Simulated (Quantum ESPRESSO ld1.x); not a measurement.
Am33+, 62 electrons, occupied as [Kr] 4d10 4f14 5s2. Method: scalar-relativistic Kohn-Sham, LDA (Slater exchange, VWN5 correlation), spin-polarised, spherical densities, point nucleus; computed with ld1.x of Quantum ESPRESSO 7.5.

Radial electron density D(r) = 4 pi r^2 rho(r):

| r (bohr) | D(r) (e/bohr) |
|---|---|
| 0.0006934 | 16.60 |
| 0.0009102 | 23.54 |
| 0.001195 | 32.95 |
| 0.001568 | 45.31 |
| 0.002058 | 60.91 |
| 0.002723 | 80.04 |
| 0.003575 | 100.3 |
| 0.004692 | 119.5 |
| 0.006159 | 133.7 |
| 0.008084 | 138.6 |
| 0.01061 | 133.3 |
| 0.01393 | 123.4 |
| 0.01828 | 122.0 |
| 0.024 | 140.8 |
| 0.0315 | 172.6 |
| 0.04167 | 187.4 |
| 0.0547 | 166.7 |
| 0.0718 | 147.3 |
| 0.09424 | 167.1 |
| 0.1237 | 177.5 |
| 0.1624 | 134.3 |
| 0.2131 | 112.2 |
| 0.2797 | 126.8 |
| 0.3672 | 96.02 |
| 0.482 | 40.83 |
| 0.6326 | 11.33 |
| 0.837 | 1.775 |
| 1.099 | 0.1032 |
| 1.442 | 0.001256 |

D(r) has 4 maxima, at r = 0.00802, 0.0404, 0.114, 0.280 bohr, and minima at 0.0165, 0.0718, 0.205 bohr, inside which lie 1.84, 10.81, 30.62 electrons.

Timing: the run behind this needed 1.1 s on one thread (processor not recorded).
